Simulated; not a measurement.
Values are calculated unless marked as measured or tabulated.
Ionisation ladder of radium, from Ra66+ to Ra87+. Each ion is in the ground configuration listed by NIST, and IE = E(next ion) - E(this ion), with E = 0 for the bare nucleus. Code: a radial shooting solver on a logarithmic mesh with Libxc functionals. Model: non-relativistic Kohn-Sham, LDA (Slater exchange, Perdew-Wang correlation), spin-unpolarised, spherical densities, point nucleus; relativity is left out, which matters for an element this heavy.

species,configuration,E (hartree),"IE, Delta-SCF (eV)",-e(HOMO) (eV),HOMO,<r> HOMO (bohr),"IE, NIST (eV)",kind,error (eV)
Ra66+,[Ar] 3d4,-18544.4213,7574.6,7490.8,3d,0.139,7720,theory,-145.4
Ra67+,[Ar] 3d3,-18266.0587,7743.1,7658.7,3d,0.138,7890,theory,-146.9
Ra68+,[Ar] 3d2,-17981.5033,7912.9,7827.8,3d,0.137,8080,theory,-167.1
Ra69+,[Ar] 3d1,-17690.7104,8083.8,7998.1,3d,0.136,8250,theory,-166.2
Ra70+,[Ar],-17393.6379,8537.6,8464.1,3p,0.158,8730,theory,-192.4
Ra71+,[Ne] 3s2 3p5,-17079.8860,8685.0,8611.2,3p,0.158,8880,theory,-195.0
Ra72+,[Ne] 3s2 3p4,-16760.7176,8832.8,8758.8,3p,0.157,9040,theory,-207.2
Ra73+,[Ne] 3s2 3p3,-16436.1192,8980.7,8906.7,3p,0.156,9200,theory,-219.3
Ra74+,[Ne] 3s2 3p2,-16106.0829,9128.7,9054.8,3p,0.156,10190,theory,-1061.3
Ra75+,[Ne] 3s2 3p1,-15770.6090,9276.3,9202.6,3p,0.155,10360,theory,-1083.7
Ra76+,[Ne] 3s2,-15429.7128,9574.7,9507.1,3s,0.165,10720,theory,-1145.3
Ra77+,[Ne] 3s1,-15077.8488,9704.9,9641.6,3s,0.164,10890,theory,-1185.1
Ra78+,[Ne],-14721.2015,22538,22342,2p,0.0598,22900,theory,-362.0
Ra79+,[He] 2s2 2p5,-13892.9450,22932,22735,2p,0.0595,23300,theory,-368.5
Ra80+,[He] 2s2 2p4,-13050.2272,23326,23129,2p,0.0592,23750,theory,-423.8
Ra81+,[He] 2s2 2p3,-12193.0065,23721,23524,2p,0.0589,24160,theory,-438.6
Ra82+,[He] 2s2 2p2,-11321.2619,24116,23919,2p,0.0587,27830,theory,-3713.8
Ra83+,[He] 2s2 2p1,-10435.0069,24509,24313,2p,0.0584,28370,theory,-3861.0
Ra84+,[He] 2s2,-9534.3185,25056,24897,2s,0.0694,29050,theory,-3993.8
Ra85+,[He] 2s1,-8613.5216,25357,25213,2s,0.0692,29479.8,theory,-4122.4
Ra86+,[He],-7681.6550,103900,103238,1s,0.0171,116853.5,theory,-12953.1
Ra87+,1s1,-3863.3862,105128,104551,1s,0.0171,118930,theory,-13801.4

Reference values: NIST Atomic Spectra Database (exp. = measured, semi-emp. = semi-empirical, theory = theoretical value adopted there). Errors are taken from the NIST values before rounding. The ionisation energy per charge of the ion left behind rises most, in proportion, at Ra86+ ([He]), from 294.85 to 1194.3 eV. Relativity is left out here, which matters for elements this heavy. Spin polarisation and multiplet splitting are left out, so open shells lie too high by an amount that depends on their filling.

Beside tabulated values, note that spin-unpolarised runs miss the spin-polarisation part of the exchange energy of open shells.

Time and hardware: 22 timed runs behind this took 0.01 to 0.05 s of wall time each (median 0.04 s), on one thread (processor not recorded).
